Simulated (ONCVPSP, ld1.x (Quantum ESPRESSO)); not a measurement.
## Hardness and transferability of assorted potentials

Generated with ld1.x 7.5 (TM, RRKJ, ultrasoft, PAW), atompaw 4.2 or ONCVPSP 4.0.1. The cutoff is in Ry: for ld1.x and atompaw files where the sum of valence levels is converged to 10 mRy in a Bessel basis, for ONCV files where the hardest occupied wave has 1 mHa per electron of residual kinetic energy. The error is the largest all-electron minus pseudo excitation energy over each file’s own four to seven test configurations (ionisations up to +4, promotions, holes and added fractions of an electron), all of which were solved. The labels leave out finer settings (local radius, basis sizes, second energies), which also bear on the numbers. Spin-polarised tests are not counted. The rows are a selection from randomly drawn settings: files with unsolved tests, undetermined cutoffs or missed reference levels are left out.

A true bound ghost makes a file unfit for plane-wave use even where its test errors are small: the radial tests pick states by their node count and pass the ghost by.

```csv
element,potential,cutoff (Ry),largest error (meV),bound ghosts
F,"ONCV, LDA (Perdew-Wang 92), scalar-relativistic, rc 0.80/1.35/1.45 (spd), local s, core correction yes, reference 2s2 2p5, qcut 7/11.9/7.5, projectors 0/2/2",444,+656,none
Ne,"TM, PBEsol, scalar-relativistic, rc 0.80/1.40/1.30 (spd), local d, core correction yes, reference 2s2 2p6",140,+3214,none
Si,"ONCV, PBE, non-relativistic, rc 1.90/2.10 (sp), local s, core correction yes, reference 3s2 3p1, qcut 3.4/3.3, projectors 0/1",22,+47,none
Rb,"ONCV, PBE, scalar-relativistic, rc 2.65/1.65/2.65 (spd), local smoothed, core correction no, reference 4s2 4p6 5s0.5, qcut 5.2/5.8/3.7, projectors 2/2/1",28,-0.4,none
Pt,"ONCV, PBE, scalar-relativistic, rc 1.65/1.65/1.90/0.80 (spdf), local smoothed, core correction no, reference 4f14 5s2 5p6 5d9 6s1, qcut 9/7/8.5/22.7, projectors 2/2/2/1",459,-13,s
Pt,"ONCV, PBEsol, scalar-relativistic, rc 1.85/1.30/1.40 (spd), local smoothed, core correction no, reference 5s2 5p6 5d9 6s1, qcut 5.6/7.4/6.2, projectors 2/2/2",89,-18,none
Pb,"ONCV, PBE, scalar-relativistic, rc 2.30/2.75 (sp), local smoothed, core correction yes, reference 6s1 6p3, qcut 2.6/2.7, projectors 2/3",38,-24,s
Fr,"ONCV, PBEsol, scalar-relativistic, rc 3.15/3.50/2.75 (spd), local d, core correction yes, reference 6s2 6p6 7s1, qcut 4.5/3.8/3.2, projectors 2/3/0",11,-191,none
```

(1) Fill in the row for Pb: ONCV, revPBE, non-relativistic, rc 1.80/1.40/1.55 (spd), local smoothed, core correction yes, reference 5s2 5p6 5d10 6s2 6p1, qcut 8.6/10.1/12.2, projectors 2/2/2.

## Answers

(1) cutoff 80 Ry, largest error -2.8 meV, bound ghosts: none.

Cost: 9 timed runs behind this needed 1.2 to 4.5 s of wall time each (median 3.1 s), on one thread (processor not recorded).
